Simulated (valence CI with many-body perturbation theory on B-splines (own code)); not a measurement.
# Which ion has this spectrum?

A relativistic CI+MBPT calculation for an atom or ion with 23 electrons gives these levels (eV):

```json
{"J": "5/2", "Parity": "even", "E": "0.00", "g": "1.19"}
{"J": "5/2", "Parity": "even", "E": "456.42", "g": "1.28"}
{"J": "11/2", "Parity": "even", "E": "470.27", "g": "1.07"}
{"J": "7/2", "Parity": "even", "E": "472.23", "g": "1.14"}
{"J": "3/2", "Parity": "even", "E": "478.45", "g": "1.07"}
{"J": "9/2", "Parity": "even", "E": "483.27", "g": "1.10"}
{"J": "5/2", "Parity": "even", "E": "492.24", "g": "1.10"}
{"J": "7/2", "Parity": "even", "E": "498.55", "g": "1.04"}
{"J": "1/2", "Parity": "even", "E": "504.56", "g": "1.64"}
{"J": "3/2", "Parity": "even", "E": "535.52", "g": "0.80"}
```

The energies are calculated, and their last digits are not significant.

Task: Which is it?
A. Mt86+
B. Rg88+
C. Fl91+
D. Nh90+

Result: B. Rg88+, ground level (3d3/2^4 3d5/2) J=5/2.

Time and hardware: the run behind this took 33 s of wall time on one thread of Intel Xeon at 2.3 GHz. The host was shared with other jobs, which can slow a run.
